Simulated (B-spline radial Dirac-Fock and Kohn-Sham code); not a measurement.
Elastic scattering of 283 eV positrons by atomic protactinium

The computed values come from a radial finite-basis atomic code: relativistic (Dirac) partial waves in the static field of the Dirac-Fock atom, without polarisation or absorption potentials. Below a few hundred eV the neglected polarisation potential matters, most of all at small angles.

```
θ (°)  dσ/dΩ (a₀²/sr)
    0             292
    1             286
    2             268
    3             242
    5             177
    7             117
   10            57.6
   15            19.4
   20            8.57
   25            4.60
   30            2.85
   40            1.41
   50           0.815
   60           0.522
   70           0.361
   80           0.266
   90           0.205
  100           0.164
  110           0.137
  120           0.117
  130           0.103
  140          0.0936
  150          0.0867
  160          0.0822
  170          0.0796
  180          0.0788
```

The total elastic cross section is 25.5 a₀², the first transport cross section 3.00 a₀² and the second, weighted with (3/2) sin²θ, 5.36 a₀². The mean deflection is ⟨1 − cos θ⟩ = 0.118, and 3.1 % of the collisions scatter beyond 90°.

Phase shifts modulo π (rad) for κ = −1 to −5: -1.171, 0.023, 0.891, 1.508, -1.198.
